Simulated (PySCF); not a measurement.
# Löwdin shares of the frontier orbitals

Compound: C6H6O2.
Structure used (GFN2-xTB), in Å, numbered top down from 1:
```xyz
14
C6H6O2 angstrom
C      3.1615    0.1617   -0.5116
C      1.8757    0.0289   -0.3021
C      0.6434   -0.1009   -0.1017
C     -0.6559   -0.2310    0.1073
C     -1.3459   -1.5526    0.2335
C     -1.5134    0.9627    0.2288
O     -2.7058    0.9313    0.4158
O     -0.8364    2.1189    0.1099
H      3.6178    1.1347   -0.5959
H      3.8082   -0.6960   -0.6052
H     -1.8397   -1.6172    1.2025
H     -2.1196   -1.6338   -0.5290
H     -0.6403   -2.3713    0.1274
H     -1.4502    2.8643    0.1980
```

Computed with TDDFT CAM-B3LYP/def2-SVPD, vertical, gas phase, core orbitals frozen in the response in PySCF.

Kohn–Sham orbitals with the atoms that hold most of them (Löwdin shares over 4%, at most four atoms; ? is withheld):

```json
{"orbital": "LUMO+2", "ε (eV)": "1.45", "atoms": "O8 16%, C2 15%, C3 11%, H14 9%"}
{"orbital": "LUMO+1", "ε (eV)": "0.96", "atoms": "O8 21%, C6 16%, C3 10%, C2 9%"}
{"orbital": "LUMO", "ε (eV)": "-1.41", "atoms": "C1 21%, C3 16%, C4 16%, C2 15%"}
{"orbital": "HOMO", "ε (eV)": "-8.42", "atoms": "?"}
{"orbital": "HOMO-1", "ε (eV)": "-9.04", "atoms": "?"}
{"orbital": "HOMO-2", "ε (eV)": "-10.22", "atoms": "O7 54%, C3 11%, O8 8%, C2 8%"}
{"orbital": "HOMO-3", "ε (eV)": "-10.90", "atoms": "O8 44%, O7 39%, C6 12%"}
```

(1) Give the leading atoms of the HOMO-1.

(2) Which atoms hold the HOMO, and with what shares?

(3) How does S1 compare with the orbital gap of 7.01 eV?

(4) Give energy, strength and leading configuration of S1, S2, S3, S6 and S7, and follow the Löwdin shares of the leading atoms from the occupied to the empty orbital.

Results:

(1) C2 (bonded to 2 C) 27%; C3 (bonded to 2 C) 26%; O7 (bonded to C) 17%; C1 (bonded to C and 2 H) 7%. By element: carbon 60% or more, oxygen 17% or more.

(2) C1 (bonded to C and 2 H) 23%; C4 (bonded to 3 C) 23%; C3 (bonded to 2 C) 16%; C2 (bonded to 2 C) 15%.

(3) S1 is at 3.69 eV (f = 0.0001), 3.32 eV below the gap, made of HOMO-1→LUMO (95%). Its leading pair isn't HOMO and LUMO; the energies of that pair differ by 7.63 eV. Without the coupling terms of the response equations the lowest excitation would equal the gap.

(4) 
- S1 (3.69 eV, f 0.0001), HOMO-1→LUMO (95%): C2 27% → 15%, C3 26% → 16%, C1 7% → 21%
- S2 (4.82 eV, f 0.638), HOMO→LUMO (95%): C1 23% → 21%, C4 23% → 16%, C3 16% → 16%
- S3 (5.09 eV, f 0.0000), HOMO-2→LUMO (82%): O7 54% → at most 16%, C3 11% → 16%, C1 at most 9% → 21%
- S6 (6.76 eV, f 0.0081), HOMO→LUMO+1 (70%): C1 23% → at most 9%, C4 23% → at most 9%, O8 at most 16% → 21%, C6 at most 16% → 16%
- S7 (7.21 eV, f 0.069), HOMO-1→LUMO+1 (78%): C2 27% → 9%, C3 26% → 10%, O8 at most 8% → 21%, C6 at most 8% → 16%

One conformer stands for the species.

Run time: the TDDFT CAM-B3LYP/def2-SVPD run behind this (14 atoms in its input) took 75 s (wall time) on one thread (processor not recorded).
